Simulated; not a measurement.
Ra2+, configuration [Rn] (the NIST ground configuration). All-electron calculation, non-relativistic Kohn-Sham, Slater X-alpha with alpha = 0.7, spin-polarised, spherical densities, point nucleus; relativity is left out, which matters for an element this heavy. Program: a radial shooting solver on a logarithmic mesh with Libxc functionals.

Radial electron density D(r) = 4 pi r^2 rho(r):

r (bohr),D(r) (e/bohr)
0.0007693,3.186
0.0008955,4.223
0.001034,5.497
0.001204,7.231
0.001402,9.465
0.001619,12.15
0.001885,15.72
0.002176,19.91
0.002534,25.35
0.00295,31.93
0.003406,39.31
0.003966,48.31
0.00458,57.88
0.005332,68.82
0.006207,80.13
0.007168,90.56
0.008345,100.4
0.009638,107.7
0.01122,112.6
0.01306,114.0
0.01508,112.4
0.01756,108.9
0.02028,106.0
0.02361,105.9
0.02749,111.3
0.03174,122.2
0.03695,137.8
0.04268,152.2
0.04968,161.4
0.05784,160.6
0.0668,151.9
0.07776,141.1
0.09053,137.2
0.1046,143.2
0.1217,153.3
0.1406,154.8
0.1636,140.3
0.1905,116.1
0.22,99.99
0.2561,100.3
0.2958,109.8
0.3444,111.1
0.4009,93.58
0.463,67.07
0.539,44.39
0.6225,34.93
0.7246,32.82
0.8436,30.05
0.9743,23.79
1.134,16.04
1.31,10.76
1.525,8.019
1.775,6.705
2.05,5.436
2.387,3.743
2.756,2.182
3.209,0.9912
3.736,0.3517
4.314,0.1025
5.022,0.02077
5.8,0.003341
6.753,0.0003329

D(r) has 4 maxima, at r = 0.0129, 0.0530, 0.133, 0.323 bohr, and minima at 0.0220, 0.0884, 0.236 bohr, inside which lie 1.91, 11.41, 30.78 electrons.

The calculation behind this needed 0.32 s (wall time) on one thread (processor not recorded).
